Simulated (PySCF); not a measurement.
PySCF was given this input:
```python
from pyscf import gto, scf

mol = gto.M(
    atom='''
S    -0.00000000   -0.00000000   -1.55012521
C     0.00000000    0.00000000    0.00000000
S     0.00000000    0.00000000    1.55012521
''',
    basis='6-311g**',
    verbose=4,
)

mf = scf.RHF(mol)
mf.kernel()
mf.analyze()
```

Give the dipole moment at the level HF/6-311G** in PySCF.

0.00 D

Predict the HOMO energy from HF/6-311G**.

-10.18 eV

Estimate the HOMO-LUMO gap that HF/6-311G** returns for this input.

11.52 eV
